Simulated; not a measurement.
The numbers below are computed, except where a source is named.
Kinetic energies: the exact non-interacting value of the Kohn-Sham orbitals and orbital-free approximations, as 100 (|E| - |E exact|)/|E exact|, negative where the magnitude is too small. Species: Be2+ [He]; Am [Rn] 5f7 7s2. Level of theory: non-relativistic Kohn-Sham, exchange-only B88, spin-polarised, spherical densities, point nucleus (a radial shooting solver on a logarithmic mesh with Libxc functionals). Every spin shell is full or empty, so the densities are truly spherical. Functionals are evaluated on that one density, not self-consistently.

| functional | Be2+ | Am |
|---|---|---|
| exact (hartree) | 13.6008 | 27696.1 |
| Thomas-Fermi | -9.46 | -4.35 |
| TF + vW/9 | +1.65 | -0.64 |
| TF + vW/5 | +10.54 | +2.33 |
| LC94 | +1.23 | +0.04 |
| Perdew 92 | +1.67 | -0.63 |
| LKT | +61.09 | +14.93 |
| PG1 | +53.61 | +11.62 |
| DePristo-Kress | +1.65 | -0.19 |

Timing: of two timed runs behind this, the shorter took 0.07 s of wall time and the longer 0.38 s, on one thread (processor not recorded).
